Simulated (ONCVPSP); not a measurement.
# protactinium (Pa) ONCV: all-electron and pseudo phase curves

- Element: protactinium
- Generator: ONCVPSP 4.0.1
- Type: optimised norm-conserving Vanderbilt (ONCV)
- Functional: PW91
- Relativity: scalar-relativistic
- Frozen core: [Xe] 4f14 5d10
- Valence charge: 13
- Reference configuration: 5f2 6s2 6p6 6d1 7s1 (charge +1)
- Partial waves: 6s+7s: rc 2.45 bohr, ncon 4, nbas 8, qcut 4.5 1/bohr, 2 projectors; 6p: rc 3.00 bohr, ncon 4, nbas 8, qcut 4.2 1/bohr, 2 projectors, debl 3 Ha; 6d: rc 2.60 bohr, ncon 5, nbas 9, qcut 3.5 1/bohr, 1 projector; 5f: rc 1.45 bohr, ncon 4, nbas 7, qcut 7.5 1/bohr, 2 projectors, debl 1.5 Ha
- Local potential: polynomial inside 1.30 bohr (lpopt 5, dvloc0 4 Ha)
- Core correction: none

In the p channel the program set the typed energies aside and used -1.044, 0.050 Ha.

The phase is arctan(r·R′/R) of the radial function R(r), unwrapped; energies in Ha, scanned from -3 to 5 Ha. A pole is an energy at which the radial function vanishes at the test radius. The pseudo phase is shifted by a multiple of π to meet the all-electron one at the reference energy, and phase errors are pseudo minus all-electron; the curves can meet again beyond the range given. Levels narrower than the energy grid can be missing from the lists of poles. Where the grid stepped over a known ghost or core level, its pole and its step of π were put in at the level’s energy.

Problem. For each channel, where are the poles, and over which energies does the pseudopotential scatter like the atom?

Solution.

| channel | radius (bohr) | reference energy (Ha) | poles, all-electron | poles, pseudo | unbroken range about the reference energy with phases within 0.05 rad | phase error 1 Ha above the reference energy (rad) |
| --- | --- | --- | --- | --- | --- | --- |
| s | 2.49 | -0.34 | -1.72, 2.76 | -1.94, -1.72, 2.72 | -1.9 to 4.2 | +0.000 |
| p | 3.05 | -1.04 | -0.92, 1.91 | -0.92, 1.15, 2.02 | below 1.1 | -0.000 |
| d | 2.64 | -0.29 | 0.66, 4.95 | 0.53, 1.72 | below 0.6 | -0.065 |
| f | 1.47 | -0.31 | 1.50 | 1.50 | the whole range | +0.000 |

Note: ghosts flagged at negative energy: s at -52.7 eV; GHOST(+) flagged for p at 30.3 eV. A true bound ghost makes a file unfit for plane-wave use.

Phases in the d channel:

| E (Ha) | all-electron | pseudo |
| --- | --- | --- |
| -2.98 | 1.366 | 1.364 |
| -2.76 | 1.353 | 1.351 |
| -2.54 | 1.339 | 1.336 |
| -2.32 | 1.321 | 1.318 |
| -2.10 | 1.299 | 1.296 |
| -1.88 | 1.270 | 1.267 |
| -1.66 | 1.232 | 1.229 |
| -1.44 | 1.179 | 1.174 |
| -1.22 | 1.095 | 1.089 |
| -1.00 | 0.950 | 0.942 |
| -0.78 | 0.650 | 0.638 |
| -0.56 | -0.022 | -0.031 |
| -0.34 | -0.803 | -0.803 |
| -0.12 | -1.186 | -1.188 |
| 0.10 | -1.366 | -1.373 |
| 0.32 | -1.469 | -1.485 |
| 0.54 | -1.539 | -1.574 |
| 0.76 | -1.595 | -1.675 |
| 0.98 | -1.645 | -1.926 |
| 1.20 | -1.697 | -4.138 |
| 1.42 | -1.758 | -4.587 |
| 1.64 | -1.840 | -4.689 |
| 1.86 | -1.975 | -4.750 |
| 2.08 | -2.253 | -4.802 |
| 2.30 | -2.946 | -4.857 |
| 2.52 | -3.833 | -4.929 |
| 2.74 | -4.228 | -5.041 |
| 2.96 | -4.397 | -5.263 |
| 3.18 | -4.488 | -5.857 |
| 3.40 | -4.546 | -6.878 |
| 3.62 | -4.587 | -7.354 |
| 3.84 | -4.617 | -7.538 |
| 4.06 | -4.642 | -7.632 |
| 4.28 | -4.662 | -7.689 |
| 4.50 | -4.680 | -7.729 |
| 4.72 | -4.696 | -7.758 |
| 4.94 | -4.712 | -7.782 |

Cost: the ONCVPSP run behind this needed 8.4 s of wall time on one thread (processor not recorded).
